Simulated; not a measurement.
The numbers below are computed, except where a source is named.
The actinium ion Ac+, configuration [Rn] 7s2.

Level of theory: scalar-relativistic Kohn-Sham, Slater X-alpha with alpha = 0.57, spin-unpolarised, spherical densities, finite nucleus; Fermi nuclear charge, rms radius 5.6697 fm (a radial shooting solver on a logarithmic mesh with Libxc functionals).

Energy parts (Ry):
total: -51214.6892
kinetic: 59385.5206
electron-nucleus: -129030.4227
Hartree: 19150.2453
exchange: -720.0323

Orbitals (lengths in bohr, moments of r in powers of bohr; r(90%) holds 90 % of the orbital's charge):
orbital,occ.,eigenvalue (Ry),<1/r>,r(90%)
1s,2,-7847.313,115.5,0.0265
2s,2,-1447.518,27.20,0.0941
2p,6,-1216.509,23.13,0.0910
3s,2,-360.6366,10.05,0.228
3p,6,-295.9506,8.891,0.238
3d,10,-236.6122,8.282,0.224
4s,2,-89.47632,4.370,0.485
4p,6,-68.32988,3.873,0.526
4d,10,-46.00240,3.495,0.561
4f,14,-21.97339,3.140,0.594
5s,2,-19.38661,1.939,1.01
5p,6,-12.99864,1.674,1.15
5d,10,-6.07576,1.362,1.42
6s,2,-3.28614,0.8142,2.29
6p,6,-1.79902,0.6480,2.87
7s,2,-0.58424,0.3080,5.85

The highest occupied level is 7s at -7.949 eV. Summed over all electrons, <r^2> = 91.48 bohr^2, which gives a Langevin (diamagnetic) susceptibility term of -72.5 x 10^-6 cm^3/mol. The density falls to 0.001 e/bohr^3 at r = 5.22 bohr. The electron density at the nucleus is 5.277e+06 e/bohr^3 (large components only).

Run time: the calculation behind this took 0.15 s (wall time) on one thread (processor not recorded).
